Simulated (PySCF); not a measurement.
**Radial density of No⁶⁷⁺ (nobelium, charge +67)**

B97-3, [Ar] 3d10 4s2 4p5, 2P determinant. Calculation: PySCF 2.14, in an even-tempered Gaussian basis (17 s from 11 bohr⁻², ratio 2.5; 11 p from 15 bohr⁻², ratio 2.5; 7 d from 26 bohr⁻², ratio 2.5; 4 f from 72 bohr⁻², ratio 2.7; 4 g from 110 bohr⁻², ratio 2.7); no relativity, point nucleus.

```csv
r (bohr),4πr²ρ (e/bohr),4πr²(ρα − ρβ)
0.000253,0.5890,0.0000
0.000426,1.609,0.0000
0.000716,4.290,0.0000
0.00120,10.99,0.0000
0.00203,26.29,0.0005
0.00341,56.16,0.0037
0.00573,99.45,0.0240
0.00965,131.4,0.1279
0.0162,126.1,0.4951
0.0273,144.7,1.0470
0.0459,187.6,0.4103
0.0772,150.4,0.7433
0.130,160.4,1.2805
0.218,48.82,2.7002
0.367,20.98,2.9505
0.618,0.1568,0.0148
```

A non-relativistic calculation at this Z misses sizeable relativistic shifts. Spin-orbit coupling, absent here, splits the open shell strongly.
